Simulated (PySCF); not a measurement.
Structure elucidation problem

The spectra below were simulated for a compound C2HBrF4.

1H NMR (400 MHz, computed): δ 6.43 (m, 1H).

13C{1H} NMR (computed): δ 131.9 (C), 105.9 (CH).

PySCF calculation with coordinates at the PBE0-D3(BJ)/def2-TZVP level and B97-2/pcSseg-2 with gauge-including orbitals; gas phase, rapidly exchanging positions averaged, non-relativistic Hamiltonian, one computed conformer.

Scale: TMS for 1H (σ = 31.64 ppm), 13C (σ = 185.38 ppm) (reference shieldings calculated alike).

Propose a structure and justify it.

Answers


- Rings plus π bonds: 0.
- 2 carbon signals for 2 carbons: no two carbons are equivalent.
- Carbon types of the structure: 1 × C, 1 × CH, which accounts for all hydrogens.
- δC 131.9: CF3 carbon; 3 electronegative neighbours deshield it.
- δC 105.9: sp3 CH bonded to Br and F; pulled downfield by the heteroatom.
- δH 6.43: hydrogen on an sp3 CH bonded to Br and F; its carbon carries Br and F, hence the downfield position.

Structure: `F[C@H](Br)C(F)(F)F`.

The data come from this structure; uniqueness wasn't tested.

Spin–orbit coupling is missing: it shields a carbon bonded to bromine, so the measured shift of such a carbon is lower than the computed one. Splittings by 19F in the carbon and heteronuclear signals aren't shown, as no couplings were computed. Shifts are as computed. Against solution values, carbons near 30 ppm lie about +3 ppm off and those near 130 ppm about +7 ppm; carbons on Br a further +14 ppm. Of 1211 compounds with measured shifts, 218 miss one by over three times the rms of a fit or turn the order of signals round; such compounds aren't used in these exercises.

Cost: the B97-2/pcSseg-2 NMR shielding run behind this (8 atoms in its input) took 40 s on one thread of Intel Xeon Platinum 8375C, with a peak memory of 1.2 GiB. The host was shared, so the time is rough.
